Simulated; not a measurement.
Excited configurations of Np I: one electron is placed in a higher orbital outside [Rn] 5f4 6d1 7s1. The ground configuration is [Rn] 5f4 6d1 7s2. Method: scalar-relativistic Kohn-Sham, r2SCAN, spin-polarised, spherical densities, finite nucleus; open shells are filled with parallel spins first (spin-orbit coupling, left out, can overturn this in heavy ions); meta-GGA in the generalised Kohn-Sham scheme; Fermi nuclear charge, rms radius 5.7436 fm; computed with a radial shooting solver on a logarithmic mesh with Libxc functionals. Excitation = E - E(ground); binding = E(ion) - E, where the ion is the core of charge +1; n* = 1/sqrt(2 binding) in atomic units, and the quantum defect is n - n*.

outer orbital  excitation (eV)  binding (eV)  quantum defect  eigenvalue (eV)
7p                       1.898         3.839           5.117           -2.130
7d                       4.300         1.436           3.922           -0.694
7f                       5.120         0.616           2.302           -0.350

The Delta-SCF ionisation energy is 5.736 eV (NIST Atomic Spectra Database: 6.266 eV, measured). Self-interaction in the functional shifts the binding energies and quantum defects, so they are the method's values and not measured ones. Open shells are spherical and high-spin; term and fine-structure splittings are not resolved. Spin-orbit splitting is averaged out at the scalar-relativistic level.

Time and hardware: 5 timed runs behind this needed 0.4 to 0.48 s of wall time each (median 0.41 s), on one thread (processor not recorded).
